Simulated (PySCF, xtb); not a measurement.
Si(H)(F)(Cl)(OMe) (CH4ClFOSi), SMILES CO[SiH](F)Cl.

Coordinates come from a B3LYP-D3(BJ)/def2-SVP optimisation. Other conformers were not sampled.

Calculation: IEF-PCM-M06-2X/def2-SVP (PySCF 2.14.0).

The values are the electrostatic part of the solvation free energy, E(continuum) − E(gas) at the gas-phase geometry, in a cavity of scaled van der Waals radii (PySCF's table); cavitation and dispersion terms are not included. In vacuum the orbital gap is 12.52 eV. The dipole moment in vacuum is 2.52 D.

Computed values in water (ε = 78.36), dimethylsulfoxide (ε = 46.83), acetonitrile (ε = 35.69):
| solvent | ε | ΔG(elec) (kcal/mol) | dipole (D) | gap (eV) |
|---|---|---|---|---|
| water | 78.36 | -3.4 | 3.06 | 12.55 |
| dimethylsulfoxide | 46.83 | -3.3 | 3.05 | 12.55 |
| acetonitrile | 35.69 | -3.3 | 3.04 | 12.55 |

For comparison, GFN2-xTB/ALPB(water) (xtb, at the GFN2-xTB geometry, all terms of that model) gives -0.9 kcal/mol.
